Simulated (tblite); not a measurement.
Compound: C₆H₁₀F₃P.
Atom-mapped SMILES: `[F:1][C:2]([F:3])([F:4])[CH2:5][CH2:6][P:7]1[CH2:8][CH2:9][CH2:10]1` (hydrogens: H11, H12 on C5; H13, H14 on C6; H15, H16 on C8; H17, H18 on C9; H19, H20 on C10)

Cartesian coordinates in Å at the GFN2-xTB level; atoms count from 1:
```xyz
20
C6H10F3P angstrom
F      3.952   -0.299   -1.176
C      2.988    0.102   -0.332
F      3.502    0.011    0.904
F      2.800    1.411   -0.567
C      1.714   -0.701   -0.491
C      0.646   -0.226    0.490
P     -0.930   -1.220    0.282
C     -2.042   -0.083    1.279
C     -2.329    0.813    0.065
C     -1.768   -0.136   -1.005
H      1.956   -1.751   -0.322
H      1.379   -0.583   -1.524
H      0.449    0.839    0.349
H      0.997   -0.382    1.514
H     -1.572    0.401    2.133
H     -2.927   -0.618    1.624
H     -3.382    1.062   -0.067
H     -1.770    1.747    0.111
H     -2.550   -0.694   -1.519
H     -1.117    0.317   -1.752
```

Level: GFN2-xTB in tblite, geometry and Hessian alike; calculated harmonic values, unscaled, isolated species. The method is semi-empirical: single wavenumbers can be off by several per cent or more. One conformer, not necessarily the lowest.

Harmonic wavenumbers (cm⁻¹): 33.3, 43.4, 90.0, 100.2, 144.0, 188.9, 228.3, 275.0, 334.3, 373.2, 475.2, 496.9, 554.1, 579.3, 690.9, 700.9, 728.3, 752.6, 769.4, 815.2, 827.5, 891.1, 930.3, 990.5, 1003.5, 1021.5, 1044.8, 1055.9, 1074.6, 1157.1, 1161.3, 1164.4, 1187.1, 1196.9, 1207.6, 1211.3, 1242.4, 1278.8, 1312.6, 1433.5, 1441.4, 1444.7, 1449.2, 1497.8, 2958.4, 2966.3, 2974.2, 2983.6, 2988.3, 2990.0, 2996.6, 2997.6, 2998.0, 3005.6.

A = 2548, B = 493.0, C = 485.6 MHz; mass 170.047 u (most abundant isotopes); point group C1, symmetry number 1.

What is the zero-point energy?

½Σν̃ = 33229 cm⁻¹ = 95.01 kcal/mol.

Entropy at 298.15 K, 1 bar (ideal gas, RRHO, classical rotation)?

Translation 41.33, rotation 30.64, vibration 33.99: S = 106.0 cal/(mol K).

And Cp and H(298.15 K) − H(0)?

Cp = 41.60 cal/(mol K), of which vibrations give 33.65 (their classical limit is 54 R = 107.3); H(298.15 K) − H(0) = 7.45 kcal/mol without the zero-point energy, 5.08 from vibrations.

Which modes carry the vibrational entropy at 298.15 K?

33.3 cm⁻¹: 5.62; 43.4 cm⁻¹: 5.10; 90.0 cm⁻¹: 3.66; 100.2 cm⁻¹: 3.45; 144.0 cm⁻¹: 2.75; 188.9 cm⁻¹: 2.24 cal/(mol K); the other 48 give 11.17 together.

Blend soft modes into free rotors: weight 1/[1 + (100 cm⁻¹/ν̃)⁴] for the oscillator and the rest for a rotor with moment μB/(μ + B), μ = h/(8π²ν), B = 10⁻⁴⁴ kg m². What vibrational entropy results?

30.22 cal/(mol K) in place of 33.99, which changes −T·S at 298.15 K by +1.12 kcal/mol.

How do the functions run with temperature in this model?

```csv
T (K),S (cal/(mol K)),Cp (cal/(mol K)),H − H(0) (kcal/mol),G − H(0) (kcal/mol),ln q(vib)
50,62.9,14.7,0.55,-2.59,0.98
100,74.8,20.2,1.43,-6.05,2.60
373.15,116.2,50.2,10.90,-32.47,10.68
500,132.7,62.5,18.09,-48.28,14.30
750,161.4,78.8,35.93,-85.15,21.23
1000,185.6,88.9,56.98,-128.62,27.66
```

q(vib) and H(0) count from the zero-point level.

What must be added to the electronic energy to get the Gibbs energy at 298.15 K and 1 bar?

ZPE + [H(298.15 K) − H(0)] − T·S = 95.01 + 7.45 − 31.59 = 70.87 kcal/mol.

Hindered rotation and anharmonicity are outside this model. Other conformers, if any are populated, would add a mixing term that is left out. The structure is chiral; the term R ln 2 for an equal mix with its mirror image is left out.
